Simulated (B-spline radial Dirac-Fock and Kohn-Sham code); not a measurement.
**Fm⁶³⁺: scattering cross sections and density moments**

System: the Fm⁶³⁺ ion, [Kr] 4d1.

Level of theory: relativistic Hartree-Fock (Dirac-Fock) wave functions, averaged over the configuration; an atomic code on a B-spline grid.

```
Sum of ⟨r⟩                          : 5.071 bohr
Sum of ⟨r²⟩                         : 1.084 bohr²
Sum of ⟨1/r⟩                        : 779.77 per bohr
Langevin diamagnetic susceptibility : -0.859 × 10⁻⁶ cm³/mol
Lamb shielding (α²/3)Σ⟨1/r⟩         : 13840 ppm
```

Coherent scattering is the Thomson cross section weighted by f₀², without anomalous dispersion; incoherent scattering is Klein-Nishina weighted by S. The Lamb formula is the non-relativistic shielding expression. Electron correlation is left out. A dash stands where the photon energy is too low for the impulse approximation behind that column.

```csv
hν (keV),coherent (b),incoherent (b),incoherent per electron (b)
2,905.6,–,–
10,798.4,–,–
20,586.1,–,–
30,417.8,5.936,0.160
50,236.0,8.682,0.235
100,87.72,11.51,0.311
200,28.59,12.05,0.326
500,5.656,9.897,0.267
```

Incoherent scattering overtakes coherent scattering between 200 and 500 keV.

Values without a named source are computed, but for edge energies of neutral atoms, which are taken from tables.
